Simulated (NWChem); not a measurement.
```json
[
 {"": "A", "SMILES": "[Br][W](=[O])([Cl])=[O]", "formula": "WO2BrCl", "geometry optimised at": "PBE-D3(BJ)/def2-SVP"},
 {"": "B", "SMILES": "C1CO[Si@@H]1Cl", "formula": "C2H5ClOSi", "geometry optimised at": "PBE-D3(BJ)/def2-SVP"},
 {"": "C", "SMILES": "[NH2][Ge][Cl]", "formula": "GeNH2Cl, singlet", "geometry optimised at": "PBE-D3(BJ)/def2-SVP"},
 {"": "D", "SMILES": "[OH][Ge][SH]", "formula": "GeH2SO, singlet", "geometry optimised at": "PBE0/def2-SVP"}
]
```

Q: Rank by dipole moment, lowest first, as NWChem gives it at MN15/def2-SVP; def2 core potentials past Kr. Flexible species stand in one conformer each, which need not be the lowest.

A: D (0.83 D), A (2.06 D), B (2.46 D), C (3.00 D)
